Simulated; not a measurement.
Values are calculated unless marked as measured or tabulated.
Cd III, 46 electrons, occupied as [Ar] 3d10 4s1 4p6 4d10 5p1 (not the ground configuration). Level of theory: Dirac Kohn-Sham, OLYP, spin-unpolarised, spherical densities, finite nucleus; open shells are shared between the two j in proportion to 2j + 1; Fermi nuclear charge, rms radius 4.6087 fm (a radial shooting solver on a logarithmic mesh with Libxc functionals).

Spin-orbit splittings of the eigenvalues, e(l+1/2) - e(l-1/2), with zeta = 2 splitting/(2l+1) and mean radii in bohr:

shell  occ.  splitting (eV)  zeta (eV)  <r> j=l-1/2  <r> j=l+1/2
2p        6           192.4      128.3       0.1112       0.1164
3p        6           34.44      22.96       0.3491       0.3600
3d       10           7.016      2.807       0.3320       0.3355
4p        6           5.978      3.986       0.9275       0.9566
4d       10          0.7958     0.3183        1.177        1.191
5p        1          0.5530     0.3686        2.837        2.927

Time and hardware: the calculation behind this took 0.16 s on one thread (processor not recorded).
